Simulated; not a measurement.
Reactions of C3H10Sn (`C[CH](C)[SnH3]`).

Calculated with an electronic-structure code (gas phase, PBE0-D4/def2-TZVP geometries, no zero-point term in ΔE). CCSD(T)/CBS adds triple-zeta CCSD(T) − MP2 to the extrapolated MP2 energy (def2 sets, frozen cores). This one scheme is used for every species. Functionals use def2-TZVPP. Elements past krypton have def2 core potentials. For Ge, In, Sn outer-core shells are correlated without core-valence functions, which leaves a few kJ/mol of doubt a bond. Scalar relativity is left out up to krypton. Each species was taken in one conformer, which may not be the lowest.

| reaction | PBE-D4 (kJ/mol) | B2PLYP (kJ/mol) | ωB97M-V (kJ/mol) |
| --- | --- | --- | --- |
| `C[CH](C)[SnH3]` + `CCS` → `CCSC(C)C` + `[SnH4]` | 8 | 12 | 6 |
| `C[CH](C)[SnH3]` + `N[CH](F)[GeH3]` → `N[CH](F)[SnH3]` + `C[CH](C)[GeH3]` | -1 | 0 | -1 |
| `C[CH](C)[SnH3]` + `[NH2][InH][OH]` → `CC(C)[O][InH][NH2]` + `[SnH4]` | 40 | 39 | 37 |
| `C[CH](C)[SnH3]` + `C/C=C\F` → `CC(C)=CF` + `C[CH2][SnH3]` | -15 | -16 | -15 |
| `C[CH](C)[SnH3]` + `CSS` → `CS[S][SnH3]` + `CCC` | -93 | -93 | -91 |
| `C[CH](C)[SnH3]` + `[SiH3][AlH][CH2]CCl` → `[SiH3][AlH][SnH3]` + `CC(C)CCCl` | -51 | -48 | -49 |
| `C[CH](C)[SnH3]` + `FCOCS` → `SC[O][SnH3]` + `CC(C)CF` | -72 | -76 | -76 |
| `C[CH](C)[SnH3]` + `C[N](C)[InH2]` → `CC[N](C)[InH2]` + `C[CH2][SnH3]` | -8 | -8 | -9 |
| `C[CH](C)[SnH3]` + `F[SiH2]S[SiH3]` → `F[SiH2][SnH3]` + `CC(C)S[SiH3]` | 59 | 68 | 69 |
| `C[CH](C)[SnH3]` + H₂S → `[SH][SnH3]` + `CCC` | -88 | -93 | -89 |

Problem. Give the CCSD(T)/CBS values in the same order. (Estimate.)

Solution. Computed: 15, 0, 48, -13, -90, -49, -78, -9, 71, -85 kJ/mol.

Largest T1 diagnostic: 0.017, for `C[N](C)[InH2]`.

Wall-clock times of runs on species here (3 to 18 atoms): PBE-D4/def2-TZVPP single point (28 runs), 0.2 to 20 s each on 2 to 8 threads, plus one NVIDIA H100 GPU for 4 of the runs; PBE0-D4/def2-TZVP vibrational analysis (19 runs), 2.9 s to 12 min each on 2 to 8 threads, plus one NVIDIA H100 GPU for one of the runs. They ran on various AMD EPYC, Arm Neoverse and Intel Xeon processors (where recorded). Some hosts and some GPUs were shared, so the times are rough. The program was a development build.
